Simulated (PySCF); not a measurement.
Isomers of C5H9NS.

All values: PBE0/def2-SVPD (PySCF) at GFN2-xTB geometries, gas phase, one conformer each. Core orbitals are frozen in the response; Δα² is half the sum of the squared differences of the principal polarisabilities.

Question: Rank by dipole moment, highest first.
A. `[CH2:1]=[N:2][CH2:3][C@@H:4]1[CH2:5][C@@H:6]1[SH:7]` with C1–N2–C3–C4 121°, N2–C3–C4–C5 140°, C5–C6–S7–H -114°
B. `[CH2:1]=[C:2](/[CH:3]=[N:4]\[CH3:5])[S:6][CH3:7]` with C1–C2–C3–N4 -57°, C1–C2–S6–C7 147°
C. `[CH2:1]=[CH:2][C:3](=[S:4])[N:5]([CH3:6])[CH3:7]` with C1–C2–C3–S4 -26°, C2–C3–N5–C6 172°
D. `[CH3:1]/[N:2]=[CH:3]/[CH:4]=[CH:5]\[S:6][CH3:7]` with N2–C3–C4–C5 1°, C4–C5–S6–C7 179°
E. `[NH2:1][C:2](=[S:3])[CH2:4][CH:5]1[CH2:6][CH2:7]1` with H–N1–C2–S3 -1° and -178°, N1–C2–C4–C5 -36°, C2–C4–C5–C6 160°

Answer: E (4.90 D), C (4.70 D), A (3.27 D), B (1.16 D), D (0.71 D).

Question: Rank by polarisability anisotropy Δα, lowest first.
A. `[CH2:1]=[C:2](/[CH:3]=[N:4]\[CH3:5])[S:6][CH3:7]` with C1–C2–C3–N4 -57°, C1–C2–S6–C7 147°
B. `[CH2:1]=[CH:2][C:3](=[S:4])[N:5]([CH3:6])[CH3:7]` with C1–C2–C3–S4 -26°, C2–C3–N5–C6 172°
C. `[CH3:1]/[N:2]=[CH:3]/[CH:4]=[CH:5]\[S:6][CH3:7]` with N2–C3–C4–C5 1°, C4–C5–S6–C7 179°
D. `[NH2:1][C:2](=[S:3])[CH2:4][CH:5]1[CH2:6][CH2:7]1` with H–N1–C2–S3 -1° and -178°, N1–C2–C4–C5 -36°, C2–C4–C5–C6 160°
E. `[CH2:1]=[N:2][CH2:3][C@@H:4]1[CH2:5][C@@H:6]1[SH:7]` with C1–N2–C3–C4 121°, N2–C3–C4–C5 140°, C5–C6–S7–H -114°

Answer: E (4.52 Å³), A (4.79 Å³), D (6.38 Å³), B (7.21 Å³), C (9.67 Å³).

Question: Rank by mean static polarisability, highest first.
A. `[CH2:1]=[N:2][CH2:3][C@@H:4]1[CH2:5][C@@H:6]1[SH:7]` with C1–N2–C3–C4 121°, N2–C3–C4–C5 140°, C5–C6–S7–H -114°
B. `[CH2:1]=[C:2](/[CH:3]=[N:4]\[CH3:5])[S:6][CH3:7]` with C1–C2–C3–N4 -57°, C1–C2–S6–C7 147°
C. `[CH3:1]/[N:2]=[CH:3]/[CH:4]=[CH:5]\[S:6][CH3:7]` with N2–C3–C4–C5 1°, C4–C5–S6–C7 179°
D. `[CH2:1]=[CH:2][C:3](=[S:4])[N:5]([CH3:6])[CH3:7]` with C1–C2–C3–S4 -26°, C2–C3–N5–C6 172°

Answer: C (14.56 Å³), D (14.21 Å³), B (13.45 Å³), A (12.96 Å³).

All values together:

| SMILES | μ (D) | HOMO (eV) | LUMO (eV) | α (Å³) | Δα (Å³) |
| --- | --- | --- | --- | --- | --- |
| C=C(/C=N\C)SC | 1.16 | -6.47 | -1.09 | 13.45 | 4.79 |
| C/N=C/C=C\SC | 0.71 | -6.11 | -1.10 | 14.56 | 9.67 |
| NC(=S)CC1CC1 | 4.90 | -6.01 | -0.91 | 13.36 | 6.38 |
| C=CC(=S)N(C)C | 4.70 | -5.80 | -1.65 | 14.21 | 7.21 |
| C=NC[C@@H]1C[C@@H]1S | 3.27 | -6.52 | -0.59 | 12.96 | 4.52 |

Conformers: `[CH2:1]=[C:2](/[CH:3]=[N:4]\[CH3:5])[S:6][CH3:7]` with C1–C2–C3–N4 -57°, C1–C2–S6–C7 147°; `[CH3:1]/[N:2]=[CH:3]/[CH:4]=[CH:5]\[S:6][CH3:7]` with N2–C3–C4–C5 1°, C4–C5–S6–C7 179°; `[NH2:1][C:2](=[S:3])[CH2:4][CH:5]1[CH2:6][CH2:7]1` with H–N1–C2–S3 -1° and -178°, N1–C2–C4–C5 -36°, C2–C4–C5–C6 160°; `[CH2:1]=[CH:2][C:3](=[S:4])[N:5]([CH3:6])[CH3:7]` with C1–C2–C3–S4 -26°, C2–C3–N5–C6 172°; `[CH2:1]=[N:2][CH2:3][C@@H:4]1[CH2:5][C@@H:6]1[SH:7]` with C1–N2–C3–C4 121°, N2–C3–C4–C5 140°, C5–C6–S7–H -114°.

Run times: 5 timed runs behind this (TDDFT PBE0/def2-SVPD; inputs of 16 atoms) took 30 to 98 s of wall time each (median 67 s), on one thread of various AMD EPYC and Arm Neoverse processors (where recorded). Some hosts were shared with other jobs.
